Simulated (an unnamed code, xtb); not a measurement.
**CH6OSiSn: which of two structures lies lower**

We compare a, a singlet given by its coordinates, with b, a singlet given by its coordinates. Both are isolated molecules in the gas phase, relaxed with PBE-D3(BJ)/def2-SVP.

a (Å):

```xyz
10

C    -0.2782    0.8213   -0.5820
O    -2.6838   -3.5302   -0.7148
Si   -1.5323   -2.3202   -1.0195
Sn   -2.0073   -0.1484    0.4544
H    -0.5555    0.9860   -1.6460
H    -0.0283    1.7973   -0.1235
H     0.6191    0.1680   -0.5749
H    -2.5526   -4.3458   -1.2304
H    -0.1247   -2.8285   -0.7324
H    -1.5024   -1.9662   -2.5006
```

Close contacts (Å): C1–Sn4 2.24, O2–Si3 1.70, Si3–Sn4 2.67, C1–H5 1.11, C1–H6 1.11, C1–H7 1.11, O2–H8 0.97, Si3–H9 1.52, Si3–H10 1.52.

b (Å):

```yaml
atoms:
  - { symbol: C, position_ang: [-0.9013, 0.1045, -0.5304] }
  - { symbol: O, position_ang: [-2.7196, -1.5262, -2.1354] }
  - { symbol: Si, position_ang: [-1.2119, -1.5633, -1.3765] }
  - { symbol: Sn, position_ang: [0.1329, -3.7088, -1.2699] }
  - { symbol: H, position_ang: [-1.7591, 0.4041, 0.1081] }
  - { symbol: H, position_ang: [0.0053, 0.0427, 0.1028] }
  - { symbol: H, position_ang: [-0.7425, 0.8959, -1.2917] }
  - { symbol: H, position_ang: [-3.3149, -0.8173, -1.8308] }
  - { symbol: H, position_ang: [1.1915, -2.5670, -0.3491] }
  - { symbol: H, position_ang: [-1.3129, -2.6229, -0.0908] }
```

Close contacts (Å): C1–Si3 1.90, O2–Si3 1.69, Si3–Sn4 2.53, C1–H5 1.11, C1–H6 1.11, C1–H7 1.11, O2–H8 0.97, Si3–H10 1.67, Sn4–H9 1.81, Sn4–H10 2.16.

**Question.** Estimate which is lower in electronic energy at CCSD(T)/def2-SVP + ΔMP2/def2-TZVPP, and by roughly how much.

**Answer.** Too close to call at this level: CCSD(T)/def2-SVP + ΔMP2/def2-TZVPP gives E(b) − E(a) = −0.67 kcal/mol.

The same difference at several levels:

```tsv
level	geometry	E(b) − E(a) (kcal/mol)	departure from the last row (kcal/mol)	job, with rough time for the two
PBE-D3(BJ)/def2-SVP	PBE-D3(BJ)/def2-SVP	−5.21	−4.54	optimisation, 46 s
HF/def2-SVP	PBE-D3(BJ)/def2-SVP	+6.15	+6.81	part of the CCSD(T) run
MP2/def2-SVP	PBE-D3(BJ)/def2-SVP	+0.31	+0.98	part of the CCSD(T) run
CCSD(T)/def2-SVP	PBE-D3(BJ)/def2-SVP	+0.30	+0.97	single point
CCSD(T)/def2-SVP + ΔMP2/def2-TZVPP	PBE-D3(BJ)/def2-SVP	−0.67		single point, 29 s
```

The largest departure from CCSD(T)/def2-SVP + ΔMP2/def2-TZVPP is that of HF/def2-SVP, 6.81 kcal/mol. A small imaginary or near-zero mode remains, so no thermal terms are given. Levels run at GFN2-xTB geometries aren't shown. The last row adds to CCSD(T) the change of the MP2 difference between the two basis sets, here −0.97 kcal/mol.

The correlated steps freeze 11 core orbitals; the filled d shell of Sn is correlated, in a basis made for valence electrons. Atoms past krypton carry core potentials in the def2 sets and no spin–orbit term is included. Programs: unnamed code; the last row on 2 threads of Arm Neoverse V2 on a shared host.
